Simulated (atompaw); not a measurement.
Pseudopotential generation for Co (Z = 27): PAW (atompaw), PBE, scalar-relativistic.

Input for atompaw 4.2.0.5:

```
Co 27
GGA-PBE scalarrelativistic loggrid 1500 logderivrange -7 5 301
4 4 3 0 0 0
4 0 1.5
4 1 0
3 2 7
0 0 0
c
c
c
v
c
v
v
v
2
2.40 2.05 2.40 1.85
y
2.4
n
n
y
-0.05
n
bloechl sinc
3 0 vpsmatchnc
PWSCFOUT
UPFDX 0.0125d0 UPFXMIN -7.d0 UPFZMESH 27.d0
END
```

Command:

```bash
atompaw < Co.input > Co.log
```

Resulting log (summary file):

```
Completed calculations for Co (AE)

 Exchange-correlation type: GGA, Perdew-Burke-Ernzerhof

 Radial integration grid is logarithmic
 r0 =   3.0804019E-04 h =   8.3170852E-03   n =      1500 rmax =   8.0000000E+01

 Scalar relativistic calculation

 AEatom converged in  30 iterations
   nz     =  27.00
   delta  =       2.921643066048E-17

 All Electron Orbital energies:
  n  l      occupancy      energy
  1  0      2.0000000E+00 -5.5839357E+02
  2  0      2.0000000E+00 -6.6380298E+01
  3  0      2.0000000E+00 -7.8360739E+00
  4  0      1.5000000E+00 -6.6069960E-01
  2  1      6.0000000E+00 -5.6894925E+01
  3  1      6.0000000E+00 -5.1342026E+00
  4  1      0.0000000E+00 -3.0906651E-01
  3  2      7.0000000E+00 -9.1073851E-01

 Total energy
   Total                    :    -2786.02717872801213

 ---
 Completed calculations for Co (SC)

 Exchange-correlation type: GGA, Perdew-Burke-Ernzerhof

 Radial integration grid is logarithmic
 r0 =   3.0804019E-04 h =   8.3170852E-03   n =      1500 rmax =   8.0000000E+01

 Scalar relativistic calculation

 SCatom converged in   1 iterations
   nz     =  27.00
   delta  =       8.704950346691E-17

 Valence Electron Orbital energies:
  n  l      occupancy      energy
   4  0      1.5000000E+00 -6.6069960E-01
   3  1      6.0000000E+00 -5.1342026E+00
   4  1      0.0000000E+00 -3.0906651E-01
   3  2      7.0000000E+00 -9.1073851E-01

 Total energy
   Total                    :    -2786.02717872821040
   Valence                  :     -303.97523824970892

 PAW parameters:
       lmax =            2
         rc =    2.4118881162259869
        irc =         1079
   rc_shape =    2.0592944150529098
    rc_vloc =    2.4118881162259869
    rc_core =    1.8636607235127456
   Vloc: VPS match (norm-conservation) with l= 3;e=   0.0000E+00
   Projector type: Bloechl + Gram-Schmidt ortho.
   Sinc^2 compensation charge shape zeroed at   2.0593E+00

 Number of basis functions     6
 No.   n  nodes  l      Energy         Cp coeff         Occ
  1    4    3    0   -0.6606996E+00 -0.1049731E+02  0.1500000E+01
  2  999    4    0    0.2400000E+01 -0.1407503E+02  0.0000000E+00
  3    3    1    1   -0.5134203E+01  0.6541775E+01  0.6000000E+01
  4    4    2    1   -0.3090665E+00  0.6523774E+01  0.0000000E+00
  5    3    0    2   -0.9107385E+00  0.6675239E+01  0.7000000E+01
  6  999    1    2   -0.5000000E-01  0.1043831E+02  0.0000000E+00

 Eigenvalues of overlap operator (in the basis of projectors):
    1        2.66527986E-02
    2        1.33843844E+00
    3        1.64920810E+00
    4        5.64144859E+00
    5        9.17147158E+00
    6        1.36928775E+01

 Orbital leakage outside PAW augmentation regions
   orb  is_core?  %out_of_sphere
   1 0    T           0.00
   2 0    T           0.00
   3 0    T           0.02
   4 0    F          57.57
   2 1    T           0.00
   3 1    F           0.09
   4 1    F          80.97
   3 2    F           3.87

 Summary of PAW energies
   Total valence energy     :   -303.97523995161521
   Smooth energy            :     17.96586503679916
   One center               :   -321.94110498841434
   Smooth kinetic           :     29.68680263362915
   Vloc energy              :     -9.13651092149431
   Smooth exch-corr         :     -6.65448101340394
   One-center xc            :   -111.78186639923450
```

The run took about 2.8 s on one core of a shared server CPU.
